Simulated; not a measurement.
Ac III, 87 electrons, occupied as [Rn] 7s1. Calculated with a radial shooting solver on a logarithmic mesh with Libxc functionals: scalar-relativistic Kohn-Sham, PBE, spin-unpolarised, spherical densities, finite nucleus; Fermi nuclear charge, rms radius 5.6697 fm.

Radial electron density D(r) = 4 pi r^2 rho(r):

```
   r/bohr * D(r) (the largest magnitude, 172, reaches the edge; | marks zero)
0.0007726 |   *
0.0009066 |    *
 0.001064 |     *
 0.001239 |       *
 0.001453 |         *
 0.001706 |           *
 0.002002 |             *
  0.00233 |                *
 0.002735 |                   *
 0.003209 |                      *
 0.003736 |                          *
 0.004384 |                             *
 0.005145 |                                 *
 0.005989 |                                    *
 0.007029 |                                      *
 0.008248 |                                       *
 0.009679 |                                        *
  0.01127 |                                       *
  0.01322 |                                     *
  0.01552 |                                    *
  0.01807 |                                   *
   0.0212 |                                    *
  0.02488 |                                       *
  0.02896 |                                            *
  0.03399 |                                                 *
  0.03988 |                                                     *
   0.0468 |                                                      *
  0.05449 |                                                   *
  0.06394 |                                              *
  0.07504 |                                           *
  0.08735 |                                            *
   0.1025 |                                                *
   0.1203 |                                                    *
     0.14 |                                                  *
   0.1643 |                                         *
   0.1929 |                                 *
   0.2263 |                               *
   0.2635 |                                  *
   0.3092 |                                    *
   0.3628 |                                 *
   0.4224 |                        *
   0.4957 |                *
   0.5817 |            *
   0.6772 |          *
   0.7947 |         *
   0.9326 |       *
    1.094 |    *
    1.274 |   *
    1.495 |  *
    1.755 | *
    2.043 | *
    2.397 |*
    2.813 |*
    3.275 *
    3.843 *
     4.51 *
    5.292 *
    6.161 *
     7.23 *
    8.484 *
    9.877 *
```

D(r) has 4 maxima, at r = 0.00915, 0.0443, 0.123, 0.309 bohr, and minima at 0.0182, 0.0787, 0.219 bohr, inside which lie 1.85, 10.92, 30.01 electrons.

Time and hardware: the run behind this needed 0.22 s of wall time on one thread (processor not recorded).
